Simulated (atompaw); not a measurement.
# Pseudopotential generation for Th: PAW (atompaw), PBE, scalar-relativistic.

thorium, PAW, made with atompaw 4.2.0.5 (PBE, scalar-relativistic). Core [Rn], reference 5f0 6d2 7s2 7p0. Waves: 7s (bound): rc 3.00 bohr; 7s channel at 0.5 Ry: rc 3.00 bohr; 7p (bound, empty): rc 3.00 bohr; 7p channel at 0.5 Ry: rc 3.00 bohr; 6d (bound): rc 2.55 bohr; 6d channel at 0.1 Ry: rc 3.00 bohr; 5f (bound, empty): rc 1.35 bohr; 5f channel at 1.85 Ry: rc 1.35 bohr. Local part: bessel scheme, radius 2.15 bohr. Core correction: smooth core density matched at 1.90 bohr. Augmentation charge: besselshape compensation charge, radius 2.30 bohr; PAW radius 3.00 bohr; waves and projectors: custom rrkj gramschmidtortho.

Question: Does the generator finish with these settings?

Answer: No. atompaw 4.2.0.5 stopped with "atompaw: The overlap operator has at least one negative eigenvalue!": the overlap operator built from these waves and projectors is not positive definite.

Cost: the atompaw run behind this lasted 24 s of wall time on one thread (processor not recorded).
